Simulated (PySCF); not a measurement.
[WF(CO)5]-, C₅FO₅W (charge -1 and singlet state).
Geometry (PBE0-D3(BJ)/def2-SVP, Å), atoms numbered from 1 in this order:
```
atom  x, y, z in Å
W1     0.0059   -0.0081    0.3892
F2    -0.0147   -0.0252    2.4483
C3     0.0227    0.0033   -1.5988
O4     0.0316    0.0070   -2.7668
C5     2.0626    0.0046    0.2806
O6     3.2018    0.0116    0.0975
C7    -2.0479   -0.0201    0.2494
O8    -3.1852   -0.0257    0.0550
C9    -0.0034    2.0501    0.3126
O10   -0.0061    3.1944    0.1693
C11    0.0200   -2.0664    0.2882
O12    0.0280   -3.2083    0.1265
```

Computed, not measured: PySCF 2.14.0, PBE0-D3(BJ)/def2-SVP geometry optimisation, gas phase, def2 core potentials past Kr.

**Question.** Which atoms are bound to W1, and at what distances?

**Answer.** 6 atoms: C3 1.988 Å, C7 2.059 Å, F2 2.059 Å, C5 2.060 Å, C9 2.060 Å, C11 2.061 Å. The nearest atom not counted as bound is O4, at 3.16 Å.

**Question.** List the angles at W1.

**Answer.** 
| angle | degrees | distance of the outer atoms (Å) |
| --- | --- | --- |
| F2–W1–C3 | 179.8 | 4.05 |
| C9–W1–C11 | 175.1 | 4.12 |
| C5–W1–C7 | 173.1 | 4.11 |
| F2–W1–C5 | 93.6 | 3.00 |
| F2–W1–C7 | 93.3 | 2.99 |
| F2–W1–C9 | 92.6 | 2.98 |
| F2–W1–C11 | 92.3 | 2.97 |
| C7–W1–C9 | 89.9 | 2.91 |
| C7–W1–C11 | 89.9 | 2.91 |
| C5–W1–C11 | 89.8 | 2.91 |
| C5–W1–C9 | 89.8 | 2.91 |
| C3–W1–C9 | 87.5 | 2.80 |
| C3–W1–C11 | 87.5 | 2.80 |
| C3–W1–C7 | 86.6 | 2.78 |
| C3–W1–C5 | 86.5 | 2.77 |

**Question.** What is the shape at W1?

**Answer.** Octahedral: the three widest angles are 179.8°, 175.1° and 173.1°, the others run from 86.5° to 93.6°. The W–C distances aren't all alike: 1.988 to 2.061 Å.

**Question.** What are the other bond lengths?

**Answer.** C3–O4 1.168 Å; C5–O6 and 3 like bonds 1.154 Å.

**Question.** Give some angles away from the centre.

**Answer.** W1–C3–O4 179.8°, W1–C5–O6 173.9°, W1–C9–O10 175.0°.

Charge -1, singlet. The geometry's basis has no diffuse functions, a weakness for an anion. PBE0-D3(BJ)/def2-SVP frequencies: not computed here.

Hardware: one thread, Arm Neoverse N1 (aarch64), shared host. Cost: 6.3 min wall, 0.81 GiB resident at most. That covers the optimisation of the geometry.
